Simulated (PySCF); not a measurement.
CH$_{4}$Si (SMILES C[SiH]), singlet, geometry from GFN2-xTB.

PySCF was given this input:
```python
from pyscf import gto, scf, dft, solvent

mol = gto.M(
    atom='''
Si   -0.43645331   -0.36977585    0.50433177
H    -1.46116406   -0.73006974   -0.52712559
C     0.75878142    0.58965571   -0.64468426
H     1.62615502    0.97194639   -0.10888921
H     0.26247842    1.44353751   -1.10748186
H     1.13018851   -0.04648645   -1.44904261
''',
    basis='cc-pvdz',
    verbose=3,
)

mf = dft.RKS(mol)
mf.xc = 'm062x'
mf = mf.PCM()
mf.with_solvent.method = 'COSMO'
mf.with_solvent.eps = 4.7113
mf.kernel()
```

Question: What does this run give for the HOMO energy, number of basis functions, Mulliken (on the basis functions themselves) charges in atom order, nuclear repulsion energy, total energy, dipole moment?

Answer: 
```yaml
HOMO energy: -7.13 eV
number_of_basis_functions: 52
Mulliken (on the basis functions themselves) charges in atom order: Si1 0.21, H2 -0.12, C3 -0.31, H4 0.06, H5 0.07, H6 0.07
nuclear_repulsion_energy: 48.3342 Eh
total_energy: -329.8876 Eh
dipole_moment: 1.29 D
```
